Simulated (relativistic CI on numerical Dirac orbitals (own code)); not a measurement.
Electric-dipole lines of Rf LXXXII

These numbers are calculated, not measured: Dirac-Coulomb-Breit CI, separate exchange-only KLI orbitals for each configuration, model QED, unscaled Slater integrals (own radial code, finite nucleus).

Configuration list (outside the closed core [Ne]): 3s2 3p6 3d5, 3s2 3p5 3d6, 3s2 3p4 3d7, 3s 3p6 3d6, 3p6 3d7, 3s 3p5 3d7, 3s2 3p6 3d4 4s, 3s2 3p6 3d4 4p, 3s2 3p4 3d6 4s, 3s2 3p5 3d5 4s, 3s2 3p6 3d4 4f, 3s2 3p6 3d3 4s2, 3s2 3p6 3d4 5s, 3p6 3d6 4s, 3p6 3d5 4s2. Levels of other configurations are missing.

| λ vac (Å) | Lower | Upper | A (s⁻¹) | log gf | S velocity/length |
| --- | --- | --- | --- | --- | --- |
| 13.276 | 3s2 3p6 3d5 2F_7/2 [8] | 3s2 3p5 3d6 2F°_5/2 [87] | 4.60e+12 | -0.14 | 0.89 |
| 13.301 | 3s2 3p6 3d5 6S_5/2 [2] | 3s2 3p5 3d6 4D°_3/2 [76] | 5.27e+12 | -0.25 | 0.86 |
| 13.302 | 3s2 3p6 3d5 6S_5/2 [11] | 3s2 3p5 3d6 6P°_3/2 [118] | 5.69e+12 | -0.22 | 0.87 |
| 13.313 | 3s2 3p6 3d5 2H_11/2 [3] | 3s2 3p5 3d6 2G°_9/2 [82] | 5.69e+12 | 0.18 | 0.78 |
| 13.324 | 3s2 3p6 3d5 4G_7/2 [4] | 3s2 3p5 3d6 2D°_5/2 [81] | 6.86e+12 | 0.04 | 0.82 |
| 13.352 | 3s2 3p6 3d5 2G_9/2 [6] | 3s2 3p5 3d6 2F°_7/2 [83] | 7.93e+12 | 0.23 | 0.79 |
| 13.355 | 3s2 3p6 3d5 4G_11/2 [12] | 3s2 3p5 3d6 2H°_9/2 [121] | 5.76e+12 | 0.19 | 0.80 |
| 13.364 | 3s2 3p6 3d5 4D_7/2 [13] | 3s2 3p5 3d6 4P°_5/2 [122] | 5.39e+12 | -0.06 | 0.85 |
| 13.388 | 3s2 3p6 3d5 2D_5/2 [7] | 3s2 3p5 3d6 2D°_3/2 [85] | 6.18e+12 | -0.18 | 0.87 |
| 13.403 | 3s2 3p6 3d5 2I_13/2 [15] | 3s2 3p5 3d6 2H°_11/2 [123] | 7.86e+12 | 0.40 | 0.77 |
| 13.406 | 3s2 3p6 3d5 2H_9/2 [19] | 3s2 3p5 3d6 2F°_7/2 [131] | 2.94e+12 | -0.20 | 0.79 |
| 13.418 | 3s2 3p6 3d5 4G_9/2 [14] | 3s2 3p5 3d6 2F°_7/2 [120] | 5.61e+12 | 0.08 | 0.83 |
| 13.418 | 3s2 3p6 3d5 2D_5/2 [1] | 3s2 3p5 3d6 2P°_3/2 [36] | 7.37e+12 | -0.10 | 0.82 |
| 13.442 | 3s2 3p6 3d5 2D_5/2 [1] | 3s2 3p5 3d6 2D°_5/2 [35] | 8.65e+12 | 0.15 | 0.94 |
| 13.458 | 3s2 3p5 3d6 4F°_9/2 [30] | 3s2 3p4 3d7 4F_9/2 [148] | 3.90e+12 | 0.02 | 1.00 |
| 13.479 | 3s2 3p6 3d5 2G_9/2 [6] | 3s2 3p5 3d6 2G°_9/2 [82] | 2.31e+12 | -0.20 | 0.90 |
| 13.489 | 3s2 3p6 3d5 2G_9/2 [25] | 3s2 3p5 3d6 2F°_7/2 [135] | 6.61e+12 | 0.16 | 0.82 |
| 13.514 | 3s2 3p6 3d5 2F_7/2 [8] | 3s2 3p5 3d6 2F°_5/2 [84] | 2.24e+12 | -0.43 | 0.81 |
| 13.582 | 3s2 3p6 3d5 6S_5/2 [2] | 3s2 3p5 3d6 2F°_5/2 [67] | 2.76e+12 | -0.34 | 0.91 |
| 13.587 | 3s2 3p6 3d5 2H_11/2 [38] | 3s2 3p5 3d6 2G°_9/2 [166] | 7.02e+12 | 0.29 | 0.79 |
| 13.601 | 3s2 3p6 3d5 4G_7/2 [4] | 3s2 3p5 3d6 2F°_7/2 [75] | 1.97e+12 | -0.36 | 0.94 |
| 13.611 | 3s2 3p6 3d5 2H_11/2 [3] | 3s2 3p5 3d6 2G°_9/2 [74] | 2.11e+12 | -0.23 | 0.80 |
| 13.623 | 3s2 3p5 3d6 2D°_5/2 [35] | 3s2 3p4 3d7 2D_5/2 [155] | 1.32e+13 | 0.34 | 0.86 |
| 13.628 | 3s2 3p6 3d5 2H_11/2 [3] | 3s2 3p5 3d6 2H°_11/2 [72] | 6.61e+12 | 0.34 | 0.90 |
| 13.660 | 3s2 3p6 3d5 2G_9/2 [41] | 3s2 3p5 3d6 2F°_7/2 [167] | 6.26e+12 | 0.15 | 0.83 |
| 13.660 | 3s2 3p5 3d6 4G°_11/2 [28] | 3s2 3p4 3d7 4G_11/2 [143] | 5.16e+12 | 0.24 | 0.94 |
| 13.763 | 3s2 3p6 3d5 2D_3/2 [10] | 3s2 3p5 3d6 2F°_5/2 [87] | 3.38e+12 | -0.24 | 1.06 |
| 13.784 | 3s2 3p6 3d5 2G_9/2 [6] | 3s2 3p5 3d6 2G°_9/2 [74] | 3.62e+12 | 0.01 | 0.96 |
| 13.802 | 3s2 3p6 3d5 4G_7/2 [4] | 3s2 3p5 3d6 2F°_7/2 [68] | 2.37e+12 | -0.27 | 0.90 |
| 13.816 | 3s2 3p6 3d5 2F_7/2 [8] | 3s2 3p5 3d6 2G°_9/2 [79] | 1.47e+12 | -0.38 | 1.00 |
| 13.823 | 3s2 3p6 3d5 2D_3/2 [10] | 3s2 3p5 3d6 2D°_3/2 [86] | 3.78e+12 | -0.36 | 0.87 |
| 13.861 | 3s2 3p6 3d5 2F_7/2 [8] | 3s2 3p5 3d6 2G°_7/2 [77] | 3.79e+12 | -0.06 | 0.85 |
| 13.883 | 3s2 3p6 3d5 2D_5/2 [7] | 3s2 3p5 3d6 2F°_7/2 [75] | 1.74e+12 | -0.39 | 0.97 |
| 13.895 | 3s2 3p6 3d5 6S_5/2 [2] | 3s2 3p5 3d6 4D°_5/2 [61] | 1.99e+12 | -0.46 | 0.90 |
| 13.915 | 3s2 3p6 3d5 2H_9/2 [19] | 3s2 3p5 3d6 4F°_9/2 [114] | 3.37e+12 | -0.01 | 0.91 |
| 13.925 | 3s2 3p6 3d5 2D_5/2 [1] | 3s2 3p5 3d6 4D°_7/2 [33] | 2.51e+12 | -0.23 | 0.95 |
| 13.945 | 3s2 3p6 3d5 2G_9/2 [25] | 3s2 3p5 3d6 2G°_9/2 [129] | 3.77e+12 | 0.04 | 0.89 |
| 14.016 | 3s2 3p6 3d5 4G_9/2 [14] | 3s2 3p5 3d6 2G°_9/2 [109] | 2.19e+12 | -0.19 | 0.87 |
| 14.020 | 3s2 3p6 3d5 4G_11/2 [12] | 3s2 3p5 3d6 4G°_11/2 [106] | 3.47e+12 | 0.09 | 0.87 |
| 14.031 | 3s2 3p6 3d5 4D_7/2 [13] | 3s2 3p5 3d6 4D°_7/2 [107] | 2.47e+12 | -0.23 | 0.89 |
| 14.039 | 3s2 3p6 3d5 2I_13/2 [15] | 3s2 3p5 3d6 2I°_13/2 [108] | 3.78e+12 | 0.19 | 0.88 |
| 14.047 | 3s2 3p5 3d6 4D°_7/2 [31] | 3s2 3p4 3d7 4F_9/2 [142] | 3.06e+12 | -0.04 | 1.04 |
| 14.453 | 3s2 3p6 3d5 2H_11/2 [3] | 3s2 3p5 3d6 2I°_13/2 [55] | 1.02e+12 | -0.35 | 1.04 |
| 14.600 | 3s2 3p6 3d5 2G_9/2 [6] | 3s2 3p5 3d6 4G°_11/2 [57] | 1.13e+12 | -0.36 | 0.97 |
| 14.627 | 3s2 3p6 3d5 4G_7/2 [4] | 3s2 3p5 3d6 6D°_9/2 [53] | 9.99e+11 | -0.49 | 0.95 |

Terms are leading LS components. Brackets give the number of a level in order of energy, since labels repeat. The list gives strong lines, with weight on those to low levels, among the lowest 200 of 2819 levels, so that lines to higher ones, which can be the strongest, are missing. Levels whose partners in the same complex of configurations lie outside the list can be far off, and so can their lines. Rates are taken at the computed energies, electric ones in the length gauge. A velocity-to-length ratio far from 1 marks an uncertain rate.

At this charge energies of transitions that change n are usually good to better than 1 %, and those within a shell (Δn = 0) to a few per cent.

LS names give the leading component of a level, which can be under half, so a name can repeat, a term be missing and a line seem to break the LS rules.

Timing: the calculation behind this took 1.1 s (wall time) on one thread (processor not recorded).
